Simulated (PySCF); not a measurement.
cadmium atom (Cd), singlet (core potentials on Cd).

The PySCF input:
```python
from pyscf import gto, scf, dft, tdscf

mol = gto.M(
    atom='''
Cd    0.000000    0.000000    0.000000
''',
    basis='def2-svpd',
    ecp={'Cd': 'def2-svpd'},
    charge=0,
    spin=0,
    verbose=4,
)

mf = dft.RKS(mol)
mf.xc = 'camb3lyp'
mf.kernel()
td = mf.TDA()
td.nstates = 5
td.kernel()
td.analyze(verbose=3)
```

Problem. Give the number of basis functions at the level CAMB3LYP/def2-SVPD, TDA run with PySCF.

Solution. 34

Problem. What HOMO-LUMO gap does CAMB3LYP/def2-SVPD, TDA give?

Solution. 7.83 eV

Problem. Estimate the five lowest singlet excitation energies that CAMB3LYP/def2-SVPD, TDA returns for this input.

Solution. 5.61, 5.61, 5.61, 9.28, 10.31 eV. Triplets, which start lower, were not computed. The upper two roots lie above minus the HOMO energy and depend strongly on this small basis, so they are no guide to the atom's Rydberg levels.

Problem. What HOMO energy does CAMB3LYP/def2-SVPD, TDA give?

Solution. -7.59 eV

Problem. What total energy does CAMB3LYP/def2-SVPD, TDA give?

Solution. -167.7098 Eh
